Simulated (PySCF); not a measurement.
H2O3P (SMILES O=[P](O)O), doublet, at a GFN2-xTB geometry, with bond 5-3 at 1.3 times its length.

PySCF was given this input:
```python
from pyscf import gto, scf, dft

mol = gto.M(
    atom='''
O     1.42718126   -0.12789258    0.47029264
P     0.19930597    0.02167538   -0.31483825
O    -0.89924470   -1.16220642    0.03202880
O    -0.64801295    1.33248530    0.10149129
H    -0.37156292   -2.27856275    0.18799800
H    -1.53564298    1.35672076   -0.25993306
''',
    basis='6-31g*',
    spin=1,
    verbose=4,
)

mf = dft.UKS(mol)
mf.xc = 'camb3lyp'
mf.kernel()
```

**Question.** What does this run give for the number of basis functions, <S^2>?

**Answer.** 
The number of basis functions comes out as 64 and the <S^2> is 0.755.

These values belong to the state on which the SCF converged, which isn't shown to be the lowest.
